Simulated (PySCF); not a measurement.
## Telling isomers of C$_{5}$H$_{7}$N$_{3}$ apart by NMR

PySCF 2.14.0 with density-fitted response routines calculation with shielding tensors at PBE0/pcSseg-1 (GIAO), J: B3LYP/pcJ-1 (spin–dipole term left out of most H,H and C,H couplings) and geometry: GFN2-xTB; non-relativistic, a single conformation, one averaged value for each set of equivalent atoms, no solvent model.

Scale: 1H and 13C vs TMS (reference shieldings calculated alike). Multiplet labels drop J under 1 Hz and among equivalent protons, and merge close values. Unscaled 3J(H,H) run several per cent high. Where no couplings were computed, multiplicities follow the n + 1 count of equivalent neighbours, and m marks all less simple cases (inequivalent or close neighbours, rings, F or P nearby). Shifts are as computed. Against solution values, carbons near 30 ppm lie about +3 ppm off and those near 130 ppm about +5 ppm. Of 1211 compounds with measured shifts, 218 miss one by over three times the rms of a fit or turn the order of signals round; such compounds aren't used in these exercises.

(1) Tabulate the signals of `C=CCn1ccnn1`, `Cc1cnnnc1C`, `C=Cc1nncn1C`, `C=Cn1cnnc1C`, `C=Cc1cnnn1C` and their relative energies.

(2) What is the quickest way to tell C=Cc1nncn1C from C=Cc1cnnn1C?

(3) What is the quickest way to tell C=Cc1nncn1C from C=Cn1cnnc1C?

(4) What is the quickest way to tell Cc1cnnnc1C from C=Cc1cnnn1C?

## Answers

(1) 
```tsv
SMILES	carbon types	δC	δH	E rel. (kcal/mol)
C=CCn1ccnn1	3×CH 2×CH2	144.8, 139.0, 129.1, 125.3, 56.0	7.84 (m, 1H), 7.61 (m, 1H), 6.26 (m, 1H), 5.79 (m, 1H), 5.58 (m, 1H), 5.11 (d, 2H)	15.7
Cc1cnnnc1C	2×C 1×CH 2×CH3	162.2, 153.3, 132.7, 22.8, 17.6	8.96 (s, 1H), 2.81 (s, 3H), 2.26 (s, 3H)	13.9
C=Cc1nncn1C	1×C 2×CH 1×CH2 1×CH3	156.4, 146.4, 127.9, 125.2, 30.5	7.62 (s, 1H), 7.42 (d, 1H), 6.59 (dd, 1H), 5.91 (d, 1H), 3.67 (s, 3H)	1.0
C=Cn1cnnc1C	1×C 2×CH 1×CH2 1×CH3	151.9, 141.1, 132.9, 104.6, 12.5	8.30 (s, 1H), 6.89 (m, 1H), 5.59 (m, 1H), 5.14 (m, 1H), 2.52 (s, 3H)	0.0
C=Cc1cnnn1C	1×C 2×CH 1×CH2 1×CH3	142.1, 135.1, 128.0, 122.9, 34.6	8.10 (s, 1H), 6.80 (dd, 1H), 6.26 (d, 1H), 5.75 (d, 1H), 4.09 (s, 3H)	10.9
```

Energies are electronic energies at PBE0/pcSseg-1 on these geometries, without zero-point or thermal terms, each for the one conformer computed, which needn't be the lowest.

(2) Both give the same number of carbon signals, with the same numbers of each carbon type, so the positions decide. The first has a substituted aromatic carbon next to a ring nitrogen (C) at 156.4 ppm, the second a substituted aromatic carbon next to a ring nitrogen (C) at 142.1 ppm. In the proton spectra the most deshielded non-exchanging signals are 7.62 (s, 1H) and 8.10 (s, 1H).

(3) Both give the same number of carbon signals, with the same numbers of each carbon type, so the positions decide. The first has a terminal =CH2 carbon at 127.9 ppm, the second a terminal =CH2 carbon at 104.6 ppm. Their most deshielded carbons lie at 156.4 and 151.9 ppm. In the proton spectra the most deshielded non-exchanging signals are 7.62 (s, 1H) and 8.30 (s, 1H).

(4) Both give the same number of carbon signals, but DEPT or the intensities differ. The first has a substituted aromatic carbon next to a ring nitrogen (C) at 162.2 ppm, the second a terminal =CH2 carbon at 122.9 ppm. Their most deshielded carbons lie at 162.2 and 142.1 ppm. In the proton spectra the most deshielded non-exchanging signals are 8.96 (s, 1H) and 8.10 (s, 1H).

Wall-clock times with 15 atoms in the input: PBE0/pcSseg-1 NMR shielding (5 runs), 19 to 60 s each; B3LYP/pcJ-1 indirect spin-spin coupling (2 runs), 70 s to 3 min each. They ran on one thread of various Arm Neoverse and Intel Xeon processors (where recorded). Each time covers all that its run computed. Some hosts were shared with other jobs.
